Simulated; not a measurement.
Computed with an electronic-structure code.

A structure relaxed at PBE0-D4/def2-TZVP, charge 0, multiplicity 1:

Cartesian coordinates in Å:
```
C -0.910 -0.953 1.117
Ge 0.087 -0.474 -0.455
F -1.037 -0.180 -1.748
N 0.921 1.120 -0.149
C 1.348 2.067 -0.753
O 1.782 3.015 -1.269
H -0.233 -1.073 1.963
H -1.624 -0.160 1.341
H -1.448 -1.886 0.951
H 1.113 -1.475 -0.997
```

Question: Give its formula and SMILES.

Answer: C2H4FGeNO, `[CH3][GeH]([F])[N]=C=O`.

Question: Summarise the bond lengths by kind.

Answer: 1 × C–Ge 1.922 Å; 3 × C–H 1.090 to 1.091 Å; 1 × F–Ge 1.738 Å; 1 × Ge–N 1.825 Å; 1 × Ge–H 1.532 Å; 1 × C–N 1.202 Å; 1 × C–O 1.163 Å.

Wall-clock time of a run on this molecule: PBE0-D4/def2-TZVP vibrational analysis, 3.3 min. It ran on 4 threads of Arm Neoverse V2. Shared host; development build.
